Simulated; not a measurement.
Charge is removed step by step from the 6d (averaged over the sub-levels emptied) level of Lv, starting from [Rn] 5f14 6d10 7s2 7p4. Code: a radial shooting solver on a logarithmic mesh with Libxc functionals. Model: Dirac Kohn-Sham, PBE, spin-unpolarised, spherical densities, finite nucleus; open shells are shared between the two j in proportion to 2j + 1; Fermi nuclear charge, rms radius 6.12 fm (estimated from 0.836 A^(1/3) + 0.57 fm). At the starting occupation the eigenvalue is -25.751 eV. Estimate the energy to remove one whole electron from this level, the eigenvalue at the end, and how far E(n) bends from a straight line.

Answer. Delta-SCF 31.320 eV; final eigenvalue -37.158 eV; the deviation from the straight line is -1.428 eV at 0.5 electron removed, the largest on the grid computed. Slater's transition state (half an electron removed) gives 31.253 eV. Integrating minus the eigenvalue over the occupation (Janak's theorem) gives 31.320 eV. The mean slope of the eigenvalue, de/dn, is 11.4 eV per electron.

Cost: 5 timed runs behind this took 0.16 to 0.18 s of wall time each (median 0.17 s), on one thread (processor not recorded).
